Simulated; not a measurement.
Harmonic frequencies (cm⁻¹) at PBE0-D4/def2-TZVP from the program: 43, 127, 177, 189, 388, 426, 428, 532, 604, 726, 783, 818, 917, 933, 943, 954, 982, 997, 1081, 1133, 1181, 1216, 1307, 1362, 1437, 2220, 2237, 2259, 2599, 2691, 2998, 3099, 3119.

Each molecule was computed in one conformer, which needn't be the lowest.

(1) Which molecule is it?
A. `CC([SiH3])BF`
B. `CB(C)[SiH2]F`
C. `BC[SiH2]CF`
D. `BC(F)C[SiH3]`

Results:

(1) D.

Wall-clock times of runs on species here: PBE0-D4/def2-TZVP vibrational analysis (4 runs), 2.1 to 5.4 min each. They ran on 4 threads of various Arm Neoverse and Intel Xeon processors (where recorded). Some shared hosts; development build.
